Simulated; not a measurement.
Results of a calculation; reference values are marked as such.
Isoelectronic series with 45 electrons, each ion in its NIST ground configuration. Level of theory: scalar-relativistic Kohn-Sham, SCAN, spin-unpolarised, spherical densities, finite nucleus; meta-GGA in the generalised Kohn-Sham scheme; Fermi nuclear charge, rms radius of each element as measured or else 0.836 A^(1/3) + 0.57 fm (a radial shooting solver on a logarithmic mesh with Libxc functionals). Total energies (hartree) and mean radii <r> (bohr):

Rh: configuration [Kr] 4d8 5s1; E (hartree) -4785.03726; 4d 1.588; 4p 1.084; 4s 0.9833; 3d 0.3704
Cd3+: configuration [Kr] 4d9; E (hartree) -5593.32102; 4d 1.193; 4p 0.9536; 4s 0.8784; 3d 0.3347
Sb6+: configuration [Kr] 4d9; E (hartree) -6473.44825; 4d 0.9725; 4p 0.8413; 4s 0.7863; 3d 0.3052
Xe9+: configuration [Kr] 4d9; E (hartree) -7426.19329; 4d 0.8326; 4p 0.7517; 4s 0.7098; 3d 0.2805
La12+: configuration [Kr] 4d9; E (hartree) -8452.6505; 4d 0.7323; 4p 0.6792; 4s 0.6460; 3d 0.2594
Nd15+: configuration [Kr] 4d9; E (hartree) -9554.1314; 4d 0.6556; 4p 0.6195; 4s 0.5922; 3d 0.2413
Eu18+: configuration [Kr] 4d9; E (hartree) -10732.0880; 4d 0.5944; 4p 0.5695; 4s 0.5461; 3d 0.2254
Dy21+: configuration [Kr] 4d9; E (hartree) -11988.2393; 4d 0.5443; 4p 0.5268; 4s 0.5063; 3d 0.2115
Tm24+: configuration [Kr] 4d9; E (hartree) -13324.4821; 4d 0.5022; 4p 0.4900; 4s 0.4715; 3d 0.1991
Hf27+: configuration [Kr] 4d9; E (hartree) -14742.7937; 4d 0.4664; 4p 0.4579; 4s 0.4408; 3d 0.1881
Re30+: configuration [Kr] 4d9; E (hartree) -16245.5963; 4d 0.4355; 4p 0.4297; 4s 0.4135; 3d 0.1782
Pt33+: configuration [Kr] 4d9; E (hartree) -17835.3717; 4d 0.4085; 4p 0.4046; 4s 0.3890; 3d 0.1692
Tl36+: configuration [Kr] 4d9; E (hartree) -19515.0082; 4d 0.3846; 4p 0.3821; 4s 0.3668; 3d 0.1611
Po39+: configuration [Kr] 4d9; E (hartree) -21287.6073; 4d 0.3634; 4p 0.3619; 4s 0.3467; 3d 0.1537
Fr42+: configuration [Kr] 4d9; E (hartree) -23156.6388; 4d 0.3444; 4p 0.3435; 4s 0.3283; 3d 0.1469
Th45+: configuration [Kr] 4d9; E (hartree) -25126.2803; 4d 0.3273; 4p 0.3269; 4s 0.3114; 3d 0.1407
Np48+: configuration [Kr] 4d9; E (hartree) -27201.5492; 4d 0.3117; 4p 0.3116; 4s 0.2957; 3d 0.1349
Cm51+: configuration [Kr] 4d9; E (hartree) -29386.5613; 4d 0.2976; 4p 0.2976; 4s 0.2812; 3d 0.1296
Es54+: configuration [Kr] 4d9; E (hartree) -31687.8050; 4d 0.2846; 4p 0.2846; 4s 0.2677; 3d 0.1246
No57+: configuration [Kr] 4d9; E (hartree) -34111.6068; 4d 0.2727; 4p 0.2727; 4s 0.2550; 3d 0.1200
Db60+: configuration [Kr] 4d9; E (hartree) -36665.4643; 4d 0.2617; 4p 0.2616; 4s 0.2431; 3d 0.1157

Run times: 21 timed runs behind this needed 0.1 to 0.11 s of wall time each (median 0.1 s), on one thread (processor not recorded).
